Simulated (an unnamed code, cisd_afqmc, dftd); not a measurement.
Reaction: HI (SMILES I) → I (doublet) + H (doublet) (the H-I bond breaks)
Each species at its own B3LYP-D3(BJ)/def2-TZVP minimum (unnamed code).

Wanted: bond dissociation energy (enthalpy at 298 K, B3LYP-D3(BJ) rigid-rotor harmonic-oscillator terms), in kJ/mol. Radicals and triplets start from unrestricted determinants; spin-orbit coupling is neglected. Cores are frozen in correlated methods (noble-gas shells, and filled d and f shells in the p block). Past Kr the def2 sets carry scalar-relativistic core potentials. AFQMC is phaseless with a CISD trial state; ± is one standard error, without the phaseless bias. Outlying blocks are dropped, and bars are widened where a walk drifts. Over all cases where full CI ran beside it in this data, AFQMC minus full CI had a median of +0.1 mEh and passed +0.4 mEh in a tenth of the cases. CBS(X,Y): correlation extrapolated as X^-3, Hartree-Fock from the larger set. A bracket is a step between two methods taken in the basis named. Where a partner has so few electrons that a lower coupled-cluster level is exact, that level stands in. Spin-orbit terms, left out, reach several kcal/mol for Br and I, and more for heavier atoms.

From measured enthalpies of formation at 298 K: 71.3 kcal/mol (Active Thermochemical Tables 1.112 (ions: stationary electron), as tabulated in the package chemicals). The calculations leave out spin-orbit terms.

```tsv
level	program	bond dissociation energy (kJ/mol)	error against that value
HF/def2-TZVPP	unnamed code	210.8	-87.5
PBE-D3(BJ)/def2-TZVPD	unnamed code + dftd3	322.6	24.3
B3LYP-D3(BJ)/def2-TZVPD	unnamed code + dftd3	320.7	22.4
PBE0-D3(BJ)/def2-TZVPD	unnamed code + dftd3	316.2	17.9
CAM-B3LYP-D4/def2-TZVPD	unnamed code + dftd4	317.2	18.9
CAM-B3LYP/def2-TZVPD	unnamed code	316.6	18.3
B2GP-PLYP/def2-TZVPD	unnamed code	309.7	11.4
MP2/def2-SVP	unnamed code	284.5	-13.8
CCSD/def2-TZVPP	unnamed code	309.6	11.3
CCSD/CBS(def2-TZVPP,def2-QZVPP)	unnamed code	318.4	20.1
CCSD(T)/CBS(def2-TZVPP,def2-QZVPP)	unnamed code	323.9	25.6
CCSDT(Q)/def2-SVP	unnamed code	295.3	-3.0
CCSDTQ/def2-TZVPP	unnamed code	314.7	16.4
AFQMC/CISD/def2-SVP	cisd_afqmc	295.5 ± 0.6	-2.8
AFQMC/CISD/def2-TZVPP	cisd_afqmc	316.0 ± 0.6	17.7
CCSD(T)/CBS(def2-TZVPP,def2-QZVPP) + [AFQMC/CISD - CCSD(T)]/def2-TZVPP	unnamed code + cisd_afqmc	325.6 ± 0.6	27.3
CCSD(T)/CBS(def2-TZVPP,def2-QZVPP) + [CCSDTQ - CCSD(T)]/def2-TZVPP	unnamed code	324.2	25.9
CCSD(T)/CBS(def2-TZVPP,def2-QZVPP) + [CCSDT(Q) - CCSD(T)]/def2-QZVPP + [CCSDTQ - CCSDT(Q)]/def2-TZVPP	unnamed code	324.1	25.8
```

The highest level lies 25.8 kJ/mol above the tabulated value mainly because spin-orbit coupling is left out: it lowers the open-shell I atom far more than closed-shell HI. Every row lacks this term, so the small errors of CCSDT(Q) and AFQMC in def2-SVP come from cancellation against the underbinding of that small basis.
